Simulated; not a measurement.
Reactions of `CN(C)[SiH](N)F`.

Computed with an electronic-structure code on PBE0-D4/def2-TZVP structures; ΔE is electronic, products minus reactants. CCSD(T)/CBS is the MP2 limit (def2-TZVPP, def2-QZVPP) plus CCSD(T) − MP2 in def2-TZVPP, frozen cores. This one scheme is used for every species, atoms too. DFT in def2-TZVPP. No spin–orbit coupling; open shells (•) take unrestricted orbitals. Spin–orbit coupling would lower the free atoms: a little for C, F, Si. Each species was taken in one conformer, which may not be the lowest.

```
                                                           reaction  ωB97X-V (kcal/mol)  MP2/CBS(def2) (kcal/mol)  CCSD(T)/CBS(def2) (kcal/mol)
              `CN(C)[SiH](N)F` + `N=CF` → `C/N=C\F` + `CN[SiH](N)F`                -1.7                      -1.6                          -1.8
              `CN(C)[SiH](N)F` + PH₃ → `N[SiH](F)P` + dimethylamine                12.6                      13.4                          13.0
                   `CN(C)[SiH](N)F` → 2 C• + F• + 9 H• + 2 N• + Si•              1362.2                    1376.3                        1358.3
`CN(C)[SiH](N)F` + `N[SiH2]S` → `N[SiH2]S[SiH](N)F` + dimethylamine                -1.1                      -1.4                          -0.7
               `CN(C)[SiH](N)F` → `[CH2]` (triplet) + `CN[SiH](N)F`               100.6                     100.5                          97.5
`CN(C)[SiH](N)F` + `O=C[SiH](O)O` → `CO[SiH](O)C=O` + `CN[SiH](N)F`                 6.1                       8.1                           6.9
                              `CN(C)[SiH](N)F` → H–F + `CN(C)[Si]N`                71.0                      69.9                          67.6
```

Largest T1 diagnostic: 0.014, for `O=C[SiH](O)O`.

Wall times of runs on species here (2 to 15 atoms): PBE0-D4/def2-TZVPP single point (14 runs), 0.15 to 7 s each on 2 to 4 threads, plus one NVIDIA H100 GPU for 2 of the runs; PBE0-D4/def2-TZVP vibrational analysis (11 runs), 1.2 s to 3.6 min each on 2 to 4 threads. They ran on various AMD EPYC, Arm Neoverse and Intel Xeon processors (where recorded). Some hosts and some GPUs were shared, and the program was a development build.
